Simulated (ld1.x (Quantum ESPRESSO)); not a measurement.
Pseudopotential generation for rhodium: PAW, PW91, fully relativistic.

Input for ld1.x (Quantum ESPRESSO) 7.5:

```
&input
   title='Rh', zed=45., rel=2, dft='PW91', iswitch=3,
   config='[Kr] 4d7 5s0 5p0', rel_dist='average',
   nld=5, rlderiv=2.40, eminld=-10.0, emaxld=5.0, deld=0.04
 /
 &inputp
   pseudotype=3, lpaw=.true., tm=.true., lloc=-1, rcloc=1.35,
   nlcc=.true., new_core_ps=.true., rcore=0.80,
   which_augfun='GAUSS', rmatch_augfun=1.20,
   file_pseudopw='Rh.UPF', file_wfcaegen='ae.wfc', file_wfcncgen='nc.wfc', file_beta='beta', file_chi='chi', file_wfcusgen='us.wfc'
 /
6
4S  1  0   2.00   0.00  1.45  1.65  0.0
5S  2  0   0.00   0.00  1.45  1.65  0.0
4P  2  1   6.00   0.00  1.70  2.20  0.0
5P  3  1   0.00   0.00  1.70  2.20  0.0
4D  3  2   7.00   0.00  1.05  1.45  0.0
4D  3  2   0.00  -1.25  1.05  1.45  0.0
 &test
   configts(1)='4s2 4p6 4d7 5s0 5p0'
 /
```

Command:

```bash
ld1.x < Rh.in > Rh.out
```

The program printed (shortened: banner, matrices, multipoles, cross overlaps and the repeated all-electron block are left out):

```
Program LD1 v.7.5
     --------------------------- All-electron run ----------------------------

     Rh
     dirac relativistic calculation

     atomic number is 45.00
     dft =PW91   lsd =0 sic =0 latt =0  beta=0.20 tr2=1.0E-14
     Exchange-correlation= PW91
                           (   1   4   2   2   0   0   0)
     mesh =1233 r(mesh) =  98.82371 a.u. xmin = -7.00 dx = 0.01250
     1 Ry =  13.60569312 eV, c = 137.03599908

     n l j   nl                  e(Ry)          e(Ha)          e(eV)
     Spin orbit split results
     1 0 0.5 1S 1( 2.00)     -1694.1979      -847.0989    -23050.7360
     2 0 0.5 2S 1( 2.00)      -246.8996      -123.4498     -3359.2403
     2 1 0.5 2P 1( 2.00)      -228.7333      -114.3666     -3112.0750
     2 1 1.5 2P 1( 4.00)      -218.0990      -109.0495     -2967.3887
     3 0 0.5 3S 1( 2.00)       -45.3982       -22.6991      -617.6733
     3 1 0.5 3P 1( 2.00)       -38.2871       -19.1436      -520.9228
     3 1 1.5 3P 1( 4.00)       -36.4576       -18.2288      -496.0308
     4 0 0.5 4S 1( 2.00)        -7.6064        -3.8032      -103.4902
     4 1 0.5 4P 1( 2.00)        -5.4397        -2.7198       -74.0108
     4 1 1.5 4P 1( 4.00)        -5.1493        -2.5746       -70.0596
     3 2 1.5 3D 1( 4.00)       -23.8620       -11.9310      -324.6584
     3 2 2.5 3D 1( 6.00)       -23.5011       -11.7506      -319.7492
     4 2 1.5 4D 1( 2.80)        -1.9170        -0.9585       -26.0822
     4 2 2.5 4D 1( 4.20)        -1.8842        -0.9421       -25.6355
     5 0 0.5 5S 1( 0.00)        -1.4535        -0.7267       -19.7756
     5 1 0.5 5P 1( 0.00)        -1.0424        -0.5212       -14.1825
     5 1 1.5 5P 1( 0.00)        -1.0147        -0.5073       -13.8050
     Averaged results
     1 0     1S 1( 2.00)     -1694.1979      -847.0989    -23050.7360
     2 0     2S 1( 2.00)      -246.8996      -123.4498     -3359.2403
     2 1     2P 1( 6.00)      -221.6438      -110.8219     -3015.6175
     3 0     3S 1( 2.00)       -45.3982       -22.6991      -617.6733
     3 1     3P 1( 6.00)       -37.0674       -18.5337      -504.3281
     4 0     4S 1( 2.00)        -7.6064        -3.8032      -103.4902
     4 1     4P 1( 6.00)        -5.2461        -2.6230       -71.3767
     3 2     3D 1(10.00)       -23.6455       -11.8227      -321.7129
     4 2     4D 1( 7.00)        -1.8973        -0.9487       -25.8141
     5 0     5S 1( 0.00)        -1.4535        -0.7267       -19.7756
     5 1     5P 1( 0.00)        -1.0239        -0.5119       -13.9309

     final scf error:  6.7E-15 reached in  32 iterations

     Etot =   -9569.626614 Ry,   -4784.813307 Ha, -130201.403017 eV

     Ekin =    9976.922173 Ry,    4988.461086 Ha,  135742.941393 eV
     Encl =  -23100.700795 Ry,  -11550.350397 Ha, -314301.045938 eV
     Eh   =    3832.146311 Ry,    1916.073155 Ha,   52139.006707 eV
     Exc  =    -277.994303 Ry,    -138.997152 Ha,   -3782.305179 eV

     normalization and overlap integrals

     s(1S/1S) =  1.000000  <r> =   0.0326  <r2> =    0.0014  r(max) =   0.0211
     s(2S/2S) =  1.000000  <r> =   0.1416  <r2> =    0.0237  r(max) =   0.1201
     s(2P/2P) =  1.000000  <r> =   0.1203  <r2> =    0.0178  r(max) =   0.0936
     s(2P/2P) =  1.000000  <r> =   0.1252  <r2> =    0.0191  r(max) =   0.0971
     s(3S/3S) =  1.000000  <r> =   0.3905  <r2> =    0.1746  r(max) =   0.3520
     s(3P/3P) =  1.000000  <r> =   0.3831  <r2> =    0.1708  r(max) =   0.3390
     s(3P/3P) =  1.000000  <r> =   0.3938  <r2> =    0.1803  r(max) =   0.3476
     s(4S/4S) =  1.000000  <r> =   0.9774  <r2> =    1.0824  r(max) =   0.8766
     s(4P/4P) =  1.000000  <r> =   1.0542  <r2> =    1.2725  r(max) =   0.9216
     s(4P/4P) =  1.000000  <r> =   1.0842  <r2> =    1.3463  r(max) =   0.9568
     s(3D/3D) =  1.000000  <r> =   0.3683  <r2> =    0.1623  r(max) =   0.2882
     s(3D/3D) =  1.000000  <r> =   0.3718  <r2> =    0.1652  r(max) =   0.2918
     s(4D/4D) =  1.000000  <r> =   1.4353  <r2> =    2.4655  r(max) =   1.1256
     s(4D/4D) =  1.000000  <r> =   1.4514  <r2> =    2.5218  r(max) =   1.1398
     s(5S/5S) =  1.000000  <r> =   2.6785  <r2> =    8.0718  r(max) =   2.3533
     s(5P/5P) =  1.000000  <r> =   3.1767  <r2> =   11.3491  r(max) =   2.7686
     s(5P/5P) =  1.000000  <r> =   3.2496  <r2> =   11.8622  r(max) =   2.8744

     ------------------------ End of All-electron run ------------------------

     --------------------- Generating PAW atomic setup --------------------

      Generating local potential from pseudized AE potential:
      Matching radius rcloc =   1.3500

      Local pseudo, rcloc= 1.341 Estimated cut-off energy=    13.47 Ry

      Computing core charge for nlcc:

       r > 0.80 : true rho core
      Core charge pseudized with two Bessel functions
      Integrated core pseudo-charge :   8.49

     Fully relativistic calculation: |psi|^2

     Wfc 4S LC norm =  0.99962020 SC norm =  0.00037978 missing  0.00000002
     Speed at rcutus      0.756 a.u.,  v/c =  0.005514,  (v/c)^2 = -0.00003040

     Wfc 5S LC norm =  0.99994208 SC norm =  0.00005419 missing  0.00000373
     Speed at rcutus      0.802 a.u.,  v/c =  0.005856,  (v/c)^2 =  0.00003429

     Wfc 4P LC norm =  0.99967270 SC norm =  0.00032726 missing  0.00000004
     Speed at rcutus      0.316 a.u.,  v/c =  0.002302,  (v/c)^2 = -0.00000530

     Wfc 4P LC norm =  0.99968798 SC norm =  0.00031189 missing  0.00000013
     Speed at rcutus      0.332 a.u.,  v/c =  0.002420,  (v/c)^2 = -0.00000586

     Wfc 5P LC norm =  0.99995894 SC norm =  0.00004052 missing  0.00000054
     Speed at rcutus      0.703 a.u.,  v/c =  0.005127,  (v/c)^2 =  0.00002628

     Wfc 5P LC norm =  0.99996052 SC norm =  0.00003321 missing  0.00000628
     Speed at rcutus      0.679 a.u.,  v/c =  0.004952,  (v/c)^2 =  0.00002452

     Wfc 4D LC norm =  0.99981433 SC norm =  0.00018559 missing  0.00000008
     Speed at rcutus      1.527 a.u.,  v/c =  0.011145,  (v/c)^2 =  0.00012420

     Wfc 4D LC norm =  0.99981800 SC norm =  0.00018004 missing  0.00000196
     Speed at rcutus      1.536 a.u.,  v/c =  0.011212,  (v/c)^2 =  0.00012570
      Wfc-us  4S rcutus= 1.638  Estimated cut-off energy=    20.73 Ry
      Wfc-us  5S rcutus= 1.638  Estimated cut-off energy=    42.22 Ry
      Wfc-us  4P rcutus= 2.211  Estimated cut-off energy=    18.36 Ry
      Wfc-us  4P rcutus= 2.211  Estimated cut-off energy=    18.26 Ry
      Wfc-us  5P rcutus= 2.211  Estimated cut-off energy=    14.33 Ry
      Wfc-us  5P rcutus= 2.211  Estimated cut-off energy=    14.19 Ry
      Wfc-us  4D rcutus= 1.445  Estimated cut-off energy=    54.62 Ry
      Wfc-us  4D rcutus= 1.445  Estimated cut-off energy=    54.56 Ry
      Wfc-us  4D rcutus= 1.445  Estimated cut-off energy=    56.63 Ry
      Wfc-us  4D rcutus= 1.445  Estimated cut-off energy=    56.42 Ry

     Required augmentation: GAUSS   radius:    1.200000
     Message from routine us2paw:
     GAUSS augmentation functions are ususally harder than BESSEL; use BESSEL instead unless you have discontinuity in local potential

     Estimated PAW energy = -469.785703 Ryd

     ------------------- End of pseudopotential generation -------------------

     Computing logarithmic derivative in   2.39793
     Computing logarithmic derivative in   2.39793
     Computing the partial wave expansion
     R is outside the sphere for l=    0 j= 0.50
     R is outside the sphere for l=    0 j= 0.50
     R is outside the sphere for l=    1 j= 0.50
     R is outside the sphere for l=    1 j= 0.50
     R is outside the sphere for l=    1 j= 1.50
     R is outside the sphere for l=    1 j= 1.50
     R is outside the sphere for l=    2 j= 1.50
     R is outside the sphere for l=    2 j= 1.50
     R is outside the sphere for l=    2 j= 2.50
     R is outside the sphere for l=    2 j= 2.50

     ---------------------- Testing the pseudopotential ----------------------

     Rh
     dirac relativistic calculation

     atomic number is 45.00   valence charge is 17.00
     dft = SLA  PW   GGX  GGC   lsd =0 sic =0 latt =0  beta=0.20 tr2=1.0E-14
     mesh =1233 r(mesh) =  98.82371 xmin = -7.00 dx = 0.01250

     n l  j  nl             e AE (Ry)       e PS (Ry)    De AE-PS (Ry)
     1 0 0.5 4S   1( 2.00)       -7.60639       -7.60640        0.00001
     2 1 0.5 4P   1( 2.00)       -5.43969       -5.43970        0.00001
     2 1 1.5 4P   1( 4.00)       -5.14929       -5.14929        0.00000
     3 2 1.5 4D   1( 2.80)       -1.91700       -1.91700        0.00000
     3 2 2.5 4D   1( 4.20)       -1.88417       -1.88420        0.00003
     2 0 0.5 5S   1( 0.00)       -1.45348       -1.45348        0.00000
     3 1 0.5 5P   1( 0.00)       -1.04240       -1.04240        0.00000
     3 1 1.5 5P   1( 0.00)       -1.01465       -1.01466        0.00000

     eps = 8.7E-15  iter =  8

     Etot =   -9569.626614 Ry,   -4784.813307 Ha, -130201.403017 eV
     Etotps =  -469.785738 Ry,    -234.892869 Ha,   -6391.760581 eV

     Ekin =     302.029111 Ry,     151.014556 Ha,    4109.315400 eV
     Encl =    -659.914803 Ry,    -329.957402 Ha,   -8978.598298 eV
     Ehrt =     166.094195 Ry,      83.047098 Ha,    2259.826648 eV
     Ecxc =    -277.994241 Ry,    -138.997120 Ha,   -3782.304331 eV
     (Ecc =     -26.570034 Ry,     -13.285017 Ha,    -361.503727 eV)

     ---------------------- End of pseudopotential test ----------------------
```

Generation and configuration tests took about 4.2 s on one core of a shared server CPU.
